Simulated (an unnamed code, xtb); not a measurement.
One start, two levels: FH5O2Si2 (intended: SMILES O[SiH2][Si@H](O)F), bond Si2-H8 stretched by 0.5 A.

```xyz
10

O     -0.1173    -0.7277     2.2232
Si    -0.1858    -0.9572     0.5239
Si     0.0775     1.0073    -0.5071
O      0.0106     0.7785    -2.2069
F      1.5701     1.6684    -0.0840
H     -0.9133    -0.1772     2.4334
H     -1.4878    -1.5331     0.1555
H      1.2545    -2.1817    -0.0317
H     -0.9977     1.9207    -0.0932
H      0.7891     0.2019    -2.4131
```
Charge 0, spin multiplicity 1.

With GFN2-xTB as run in xtb 6.7.1 the first stationary point (very flat minimum (lowest mode 6 cm⁻¹; its symmetry is not resolved)) lies 37.2 kcal/mol below the start; the intended bonds are there; point group C1.

**Question.** What does PBE0/def2-TZVP, restricted as run in the unnamed code give from the same start?

**Answer.** The same connectivity: the first stationary point (minimum) lies 36.9 kcal/mol below the start; the intended bonds are there; point group C1.
Distances (Å): O1–Si2 1.652, O1–H6 0.958, Si2–Si3 2.360, Si2–H7 1.493, Si2–H8 1.487, Si3–O4 1.638, Si3–F5 1.604, Si3–H9 1.482, O4–H10 0.958; angles (°): Si2–O1–H6 118.4, O1–Si2–Si3 114.3, O1–Si2–H7 111.6, O1–Si2–H8 105.6, Si3–Si2–H7 107.8, Si3–Si2–H8 109.3, H7–Si2–H8 108.1, Si2–Si3–O4 111.2, Si2–Si3–F5 108.1, Si2–Si3–H9 115.4, O4–Si3–F5 110.4, O4–Si3–H9 104.9, F5–Si3–H9 106.8, Si3–O4–H10 118.7.  Bonds are judged by distance (1.2 times the sum of covalent radii, 1.32 for bridging hydrogen, 1.5 where pieces are held stiffly; atoms across a flat four-ring of two O, N, S or halogen bridges, and doubly bridged s-block atoms, are not joined).
